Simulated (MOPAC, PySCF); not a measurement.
[Ti(F)3(CH3)], neutral singlet in the gas phase. 

Cartesian coordinates (Å):
```xyz
8

Ti     0.0409     0.0174     0.0301
F      0.5383     0.1948    -1.6370
F     -1.3327     1.0267     0.4209
F     -0.2225    -1.6553     0.4668
C      1.6032     0.6839     1.1813
H      2.4993     0.0594     0.9795
H      1.3266     0.6060     2.2543
H      1.8200     1.7431     0.9265
```
Charge 0, multiplicity 1.

All levels are single points at this geometry (PBE-D3(BJ)/def2-SVP); Pople sets use spherical d functions. Orbital energies aren't observables, and empty levels follow the basis.

B3LYP/6-31G* (LANL2DZ on Ti) in PySCF gives dipole (D) = 1.58.

Q: Estimate the dipole (D) from each of these levels: PBE-D3(BJ)/def2-TZVP in PySCF; TPSSh-D3(BJ)/def2-TZVP in PySCF; B3LYP/3-21G in PySCF; B3LYP/6-311+G** (LANL2DZ on Ti) in PySCF; B3LYP/LANL2DZ in PySCF; M06-2X/6-31G* (LANL2DZ on Ti) in PySCF; PBE/6-31G* (LANL2DZ on Ti) in PySCF; SVWN5/6-31G* (LANL2DZ on Ti) in PySCF; HF/3-21G in PySCF; HF/6-31G* (LANL2DZ on Ti) in PySCF; PM6 in MOPAC; PM7 in MOPAC.

A: 
```
level                                     dipole (D)
----------------------------------------  ----------
PBE-D3(BJ)/def2-TZVP in PySCF                   1.39
TPSSh-D3(BJ)/def2-TZVP in PySCF                 1.48
B3LYP/3-21G in PySCF                            1.08
B3LYP/6-311+G** (LANL2DZ on Ti) in PySCF        1.94
B3LYP/LANL2DZ in PySCF                          2.17
M06-2X/6-31G* (LANL2DZ on Ti) in PySCF          1.89
PBE/6-31G* (LANL2DZ on Ti) in PySCF             1.30
SVWN5/6-31G* (LANL2DZ on Ti) in PySCF           1.40
HF/3-21G in PySCF                               1.79
HF/6-31G* (LANL2DZ on Ti) in PySCF              2.13
PM6 in MOPAC                                    1.12
PM7 in MOPAC                                    1.79
```
